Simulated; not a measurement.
## Si29H36 with surface Si-H replaced by Si-Cl: computed trends

6 gas-phase species were relaxed and their properties computed with PBE0-D3(BJ)/def2-SVP // PBE-D3(BJ)/def2-SVP. The level after // gave the geometry.

Cl replaces H only on the dot's 12 monohydride (Si-H) sites and is spread among those; the SiH2 groups are left unchanged. Orbital energies are measured against the vacuum level.

A: Si29H36 nanodot (65 atoms, charge 0, multiplicity 1)
B: Si29H35(Cl)1 nanodot, groups spread as far apart as possible (65 atoms, charge 0, multiplicity 1)
C: Si29H34(Cl)2 nanodot, groups spread as far apart as possible (65 atoms, charge 0, multiplicity 1)
D: Si29H32(Cl)4 nanodot, groups spread as far apart as possible (65 atoms, charge 0, multiplicity 1)
E: Si29H30(Cl)6 nanodot, groups spread as far apart as possible (65 atoms, charge 0, multiplicity 1)
F: Si29H27(Cl)9 nanodot, groups spread as far apart as possible (65 atoms, charge 0, multiplicity 1)

| species | HOMO (eV) | LUMO (eV) | HOMO–LUMO gap (eV) | dipole moment (D) |
|---|---|---|---|---|
| A | -7.17 | -1.82 | 5.35 | 0.00 |
| B | -7.18 | -1.93 | 5.26 | 1.53 |
| C | -7.20 | -2.04 | 5.16 | 1.36 |
| D | -7.32 | -2.15 | 5.17 | 0.00 |
| E | -7.36 | -2.39 | 4.97 | 1.79 |
| F | -7.35 | -2.71 | 4.64 | 2.65 |

The HOMO runs from -7.36 eV (E) to -7.17 eV (A), a spread of 0.19 eV. The LUMO runs from -2.71 eV (F) to -1.82 eV (A), a spread of 0.89 eV. The HOMO–LUMO gap runs from 4.64 eV (F) to 5.35 eV (A), a spread of 0.71 eV. The dipole moment runs from 0.00 D (A) to 2.65 D (F), a spread of 2.65 D.

PBE-D3(BJ)/def2-SVP minus the first level at the same geometries, species by species (eV):

| species | HOMO–LUMO gap |
|---|---|
| A | -1.57 |
| B | -1.59 |
| C | -1.61 |
| D | -1.60 |
| E | -1.63 |
| F | -1.64 |

The mean shift of the HOMO–LUMO gap is -1.61 eV.

Limits: lone species in the gas phase, one start for each with no search for lower structures at the DFT level, no frequency check at the DFT level, no zero-point, thermal or spin–orbit terms unless named. Members left out of the table because their bonds changed, their electronic state was unstable or doubtful, or their runs didn't finish: 1.

Codes: unnamed code.
